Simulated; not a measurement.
Species: Se3+. Configuration: [Ar] 3d10 4s2 4p1. All-electron calculation, scalar-relativistic Kohn-Sham, PBE, spin-polarised, spherical densities, finite nucleus; open shells are filled with parallel spins first; Fermi nuclear charge, rms radius 4.14 fm. Program: a radial shooting solver on a logarithmic mesh with Libxc functionals.

X-ray form factor f0, the Fourier transform of the density (f0(0) = 31):

sin(theta)/lambda (1/angstrom)  f0 (electrons)
0.05                                    30.665
0.1                                     29.729
0.15                                    28.360
0.2                                     26.759
0.25                                    25.086
0.3                                     23.443
0.4                                     20.389
0.5                                     17.655
0.6                                     15.224
0.8                                     11.354
1                                        8.824
1.25                                     7.044
1.5                                      6.062
2                                        4.768

Cost: the calculation behind this took 0.23 s of wall time on one thread (processor not recorded).
